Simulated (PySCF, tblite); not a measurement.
Isomers of C4H14N2OSi2, one GFN2-xTB conformer each. Single-point energies are computed at PBE0/pcSseg-1 (PySCF, gas phase, no added dispersion term), electronic only.

Question: Rank them by PBE0/pcSseg-1 energy, lowest first (kJ/mol).
A. `[CH3:1]/[N:2]=[CH:3]/[CH2:4][CH2:5][Si@@H:6]([NH2:7])[O:8][SiH3:9]` with N2–C3–C4–C5 123°, C3–C4–C5–Si6 66°, C4–C5–Si6–N7 -85°, C5–Si6–N7–H 170° and -52°, C5–Si6–O8–Si9 -41°
B. `[CH2:1]=[N:2][SiH2:3][Si@H:4]([O:5][CH3:6])[N:7]([CH3:8])[CH3:9]` with C1–N2–Si3–Si4 -119°, N2–Si3–Si4–O5 160°, Si3–Si4–O5–C6 57°, Si3–Si4–N7–C8 145°
C. `[CH3:1][C:2](=[O:3])[NH:4][SiH2:5][CH2:6][N:7]([CH3:8])[SiH3:9]` with C1–C2–N4–Si5 -179°, C2–N4–Si5–C6 -65°, N4–Si5–C6–N7 -151°, Si5–C6–N7–C8 -63°
D. `[CH3:1][CH2:2][Si@@:3]1([NH2:4])[CH2:5][O:6][CH2:7][SiH2:8][NH:9]1` with C1–C2–Si3–N4 -68°, C2–Si3–N4–H 46° and -177°, C2–Si3–C5–O6 168°, Si3–C5–O6–C7 -74°, C5–O6–C7–Si8 73°, O6–C7–Si8–N9 -45°
E. `[CH3:1][O:2]/[CH:3]=[CH:4]/[CH2:5][Si@@H:6]([NH2:7])[SiH2:8][NH2:9]` with C1–O2–C3–C4 0°, C3–C4–C5–Si6 101°, C4–C5–Si6–N7 58°, C5–Si6–N7–H -49° and 174°, C5–Si6–Si8–N9 -58°

Answer: A (0.0), D (16.5), C (115.9), E (180.4), B (193.9).

As drawn, the lowest has an N–H bond and an Si–C bond, which the highest lacks; the highest has an Si–Si bond, which the lowest lacks. GFN2-xTB itself gives, in the same order: 0.0, 174.0, 111.5, 313.1, 162.4. Both levels put the same isomer lowest; measured from each level's own lowest isomer, the values differ by up to 157.5 kJ/mol (CC[Si@@]1(N)COC[SiH2]N1: 174.0 against 16.5).

Which frontier levels, dipoles and rotational constants go with these structures?

```json
{"SMILES": "C/N=C/CC[Si@@H](N)O[SiH3]", "HOMO (eV, PBE0/pcSseg-1)": "-6.82", "LUMO (eV)": "0.27", "dipole (D)": "1.98", "A, B, C (MHz)": "1369, 671.6, 578.2"}
{"SMILES": "CC[Si@@]1(N)COC[SiH2]N1", "HOMO (eV, PBE0/pcSseg-1)": "-6.26", "LUMO (eV)": "0.66", "dipole (D)": "1.13", "A, B, C (MHz)": "1946, 777.6, 694.8"}
{"SMILES": "CC(=O)N[SiH2]CN(C)[SiH3]", "HOMO (eV, PBE0/pcSseg-1)": "-6.08", "LUMO (eV)": "0.33", "dipole (D)": "2.85", "A, B, C (MHz)": "2534, 478.2, 452.2"}
{"SMILES": "CO/C=C/C[Si@@H](N)[SiH2]N", "HOMO (eV, PBE0/pcSseg-1)": "-6.13", "LUMO (eV)": "0.03", "dipole (D)": "2.61", "A, B, C (MHz)": "2961, 399.2, 385.8"}
{"SMILES": "C=N[SiH2][Si@H](OC)N(C)C", "HOMO (eV, PBE0/pcSseg-1)": "-6.11", "LUMO (eV)": "-0.89", "dipole (D)": "1.03", "A, B, C (MHz)": "1384, 872.9, 573.9"}
```

What happens when harmonic zero-point energies from GFN2-xTB frequencies are added?

| SMILES | ZPE (kJ/mol) | electronic (kJ/mol) | with ZPE (kJ/mol) |
| --- | --- | --- | --- |
| C/N=C/CC[Si@@H](N)O[SiH3] | 460.8 | 0.0 | 0.0 |
| CC[Si@@]1(N)COC[SiH2]N1 | 478.0 | 16.5 | 33.7 |
| CC(=O)N[SiH2]CN(C)[SiH3] | 456.0 | 115.9 | 111.1 |
| CO/C=C/C[Si@@H](N)[SiH2]N | 463.8 | 180.4 | 183.5 |
| C=N[SiH2][Si@H](OC)N(C)C | 464.0 | 193.9 | 197.1 |

The zero-point energies span 22.0 kJ/mol. The order is unchanged.

Wall time of the runs with 23 atoms in the input: PBE0/pcSseg-1 NMR shielding in PySCF (5 runs), 52 to 93 s each. They ran on one thread of various Arm Neoverse and Intel Xeon processors. The hosts were shared with other jobs.
